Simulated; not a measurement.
Reactions of `OCCC[SiH3]`.

Calculated with an electronic-structure code (gas phase, PBE0-D4/def2-TZVP geometries, no zero-point term in ΔE). CBS: MP2 limit from def2 TZ/QZ plus the TZ coupled-cluster correction, frozen cores. This one scheme is used for every species. Double bonds are as drawn, so ΔE can hold a change between cis and trans. Functionals use def2-TZVPP. B3LYP here is the variant with VWN-RPA as its local correlation; programs differ in this. For Se outer-core shells are correlated without core-valence functions, which leaves a few kJ/mol of doubt a bond. Scalar relativity is left out up to krypton. Each species was taken in one conformer, which may not be the lowest. Close contacts that the SMILES don't draw, and that count in the energies: O···B 1.68 Å in `BCO`.

```tsv
reaction	HF/CBS(def2) (kcal/mol)	PBE0-D4 (kcal/mol)	ωB97X-V (kcal/mol)	B3LYP-D4 (kcal/mol)	CCSD(T)/CBS(def2) (kcal/mol)
`OCCC[SiH3]` + `OPS` → `OP([SiH3])S` + `CCCO`	-3.3	-6.3	-4.4	-5.4	-4.4
`OCCC[SiH3]` + `BCO` → `BCO[SiH3]` + `CCCO`	-35.9	-20.0	-22.6	-24.5	-22.5
`OCCC[SiH3]` + `C[O][Zn][Cl]` → `[SiH3][O][Zn][Cl]` + `CCCCO`	-48.7	-40.5	-42.0	-41.2	-44.0
`OCCC[SiH3]` + H₂Se → `[SiH3]CC[SeH]` + CH₃OH	3.4	3.7	4.4	3.0	3.4
`OCCC[SiH3]` + `CSC(C)S` → `CSC([SiH3])S` + `CCCCO`	0.2	0.6	1.1	0.6	0.6
`OCCC[SiH3]` + `Cl/C=C/CCl` → `[SiH3]/C=C\CCl` + `OCCCCl`	-3.5	-0.3	-0.9	-1.0	-1.5
`OCCC[SiH3]` + H₂ → `C[SiH3]` + `CCO`	-23.6	-17.2	-17.1	-17.6	-16.6
`OCCC[SiH3]` + `C[SiH2]O` → `C[SiH2]OCO` + `CC[SiH3]`	0.3	2.9	2.3	1.9	4.1
`OCCC[SiH3]` + `BO` → `BOCCO` + `C[SiH3]`	3.5	7.5	6.6	6.1	7.8
`OCCC[SiH3]` + `[NH2][Al]([OH])[SH]` → `[NH2][Al]([SH])[O][SiH3]` + `CCCO`	-36.7	-27.2	-28.8	-29.8	-29.0
```

Largest T1 diagnostic: 0.015, for `C[O][Zn][Cl]`.

Wall times of runs on species here (2 to 15 atoms): PBE0-D4/def2-TZVPP single point (27 runs), 0.05 to 7 s each; wB97X-V/def2-TZVPP single point (27 runs), 0.15 to 17 s each; PBE0-D4/def2-TZVP relaxation (27 runs), 0.15 to 91 s each; CCSD(T)/def2-TZVPP single point (25 runs), 0.1 s to 16 min each. They ran on 2 to 4 threads of various AMD EPYC, Arm Neoverse and Intel Xeon processors (where recorded). Some hosts were shared, and the program was a development build.
